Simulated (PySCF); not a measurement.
# Substituent chemical shifts

Parent skeleton `[CH3:1][CH2:2][SiH2:3][C:4]#[C:5][SiH3:6]`; one hydrogen on atom 6 is replaced by X. Hydrogens on one atom are averaged.

How the numbers were obtained: shieldings: GIAO PBE0/pcSseg-1, geometry: GFN2-xTB, in PySCF 2.14 (no solvent model, non-relativistic, averaged over atoms made equivalent by symmetry, fast rotation or ring inversion, one computed conformer).

Chemical shifts δ = σref − σ; $^{13}$C and $^{29}$Si and $^{1}$H against TMS, all at this level.

Parent (X = H): C1 11.4, C2 8.4, Si3 -63.5, C4 118.9, C5 113.1, Si6 -99.9, H(C1) 1.28, H(C2) 0.84, H(Si3) 4.40 ppm. Effects are Δδ = δ(X) − δ(H), positive for deshielding.

Question: Give Δδ (ppm) for X = NHCH3, COOCH3, cPr, allyl, SCH3, iPr, vinyl, NHCOCH3.

Answer: 
```tsv
X	SMILES	C1	C2	Si3	C4	C5	Si6	H(C1)	H(C2)	H(Si3)
NHCH3	CC[SiH2]C#C[SiH2]NC	+0.0	-0.3	-0.5	-3.8	+5.4	+39.9	+0.02	-0.01	+0.04
COOCH3	CC[SiH2]C#C[SiH2]C(=O)OC	-0.1	-0.1	+0.9	+2.1	-1.3	+17.1	-0.04	+0.02	-0.02
cPr	CC[SiH2]C#C[SiH2]C1CC1	+0.0	+0.0	-0.2	-2.3	+4.7	+42.2	+0.04	+0.01	+0.00
allyl	C=CC[SiH2]C#C[SiH2]CC	+0.3	-0.7	-0.1	-0.6	+4.3	+35.5	+0.06	+0.00	+0.02
SCH3	CC[SiH2]C#C[SiH2]SC	+0.2	-1.0	+0.5	+0.6	+1.8	+46.9	+0.01	+0.01	+0.01
iPr	CC[SiH2]C#C[SiH2]C(C)C	+0.4	+0.2	+0.1	-0.4	+3.3	+43.0	+0.04	+0.02	+0.00
vinyl	C=C[SiH2]C#C[SiH2]CC	-0.5	+0.6	-1.1	+0.7	+1.0	+28.8	-0.17	+0.22	-0.03
NHCOCH3	CC[SiH2]C#C[SiH2]NC(C)=O	-0.1	-0.4	-0.4	-2.7	+6.0	+27.0	+0.01	+0.01	-0.02
```

Question: Which position responds most, and to which substituents?

Answer: Si6: from +17.1 ppm with COOCH3 to +46.9 ppm with SCH3.

Cost: 9 timed runs behind this (PBE0/pcSseg-1 NMR shielding; inputs of 16 to 25 atoms) needed 39 s to 2.1 min of wall time each (median 1.7 min), on one thread of Arm Neoverse N1 (where recorded). Some hosts were shared with other jobs, which can slow a run.
